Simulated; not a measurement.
Task: Cf, 98 electrons, occupied as [Rn] 5f(up 5.5, down 4.5) 7s2 (fractional occupations, a model configuration). Method: scalar-relativistic Kohn-Sham, PBEsol, spin-polarised, spherical densities, finite nucleus; Fermi nuclear charge, rms radius 5.84 fm (estimated from 0.836 A^(1/3) + 0.57 fm); computed with a radial shooting solver on a logarithmic mesh with Libxc functionals. Some entries of the table are withheld. Estimate them.

| orbital | occ. | eigenvalue (eV) | <r^2> (bohr^2) | r(max) (bohr) |
|---|---|---|---|---|
| 1s down | 1 | -135443.7 | 0.0002181 | 0.007215 |
| 1s up | 1 | -135443.7 | 0.0002181 | 0.007215 |
| 2s up | 1 | -25959.82 | 0.003229 | 0.04371 |
| 2s down | 1 | -25959.82 | 0.003229 | 0.04371 |
| 2p up | 3 | -21064.97 | 0.002992 | 0.03807 |
| 2p down | 3 | -21064.96 | 0.002992 | 0.03807 |
| 3s up | 1 | -6684.969 | 0.02070 | 0.1243 |
| 3s down | 1 | -6684.843 | 0.02070 | 0.1243 |
| 3p up | 3 | -5345.739 | 0.02279 | 0.1286 |
| 3p down | 3 | -5345.606 | 0.02279 | 0.1286 |
| 3d up | 5 | -4292.319 | 0.01909 | 0.1055 |
| 3d down | 5 | -4292.213 | 0.01909 | 0.1055 |
| 4s up | 1 | -1763.490 | 0.09424 | 0.2758 |
| 4s down | 1 | -1763.405 | 0.09424 | 0.2758 |
| 4p up | 3 | -1327.012 | 0.1119 | 0.2979 |
| 4p down | 3 | -1326.938 | 0.1119 | 0.2979 |
| 4d up | 5 | -926.0787 | 0.1212 | 0.3004 |
| 4d down | 5 | -925.9966 | 0.1212 | 0.3004 |
| 4f up | 7 | -515.3561 | 0.1159 | 0.2576 |
| 4f down | 7 | -515.2314 | 0.1159 | 0.2576 |
| 5s up | 1 | -401.5569 | 0.3883 | 0.5635 |
| 5s down | 1 | -401.1678 | 0.3880 | 0.5634 |
| 5p up | 3 | -262.4161 | 0.4994 | 0.6296 |
| 5p down | 3 | -261.9236 | 0.4991 | 0.6294 |
| 5d up | 5 | -126.7125 | 0.6791 | 0.7038 |
| 5d down | 5 | -126.1383 | 0.6787 | 0.7035 |
| 6s up | 1 | -56.4200 | 1.896 | (1) |
| 6s down | 1 | -55.9034 | 1.902 | (2) |
| 6p up | 3 | -24.3956 | (3) | 1.443 |
| 6p down | 3 | -24.0309 | (4) | 1.446 |
| 5f up | 5.5 | -4.3824 | (5) | 0.8713 |
| 7s up | 1 | -4.0161 | 17.43 | 3.278 |
| 7s down | 1 | -3.9711 | 17.62 | 3.296 |
| 5f down | 4.5 | -3.8398 | (6) | 0.8713 |

Result: 
(1) 6s up r(max) (bohr): 1.186
(2) 6s down r(max) (bohr): 1.187
(3) 6p up <r^2> (bohr^2): 3.106
(4) 6p down <r^2> (bohr^2): 3.128
(5) 5f up <r^2> (bohr^2): 1.818
(6) 5f down <r^2> (bohr^2): 1.862

Timing: the calculation behind this took 0.37 s of wall time on one thread (processor not recorded).
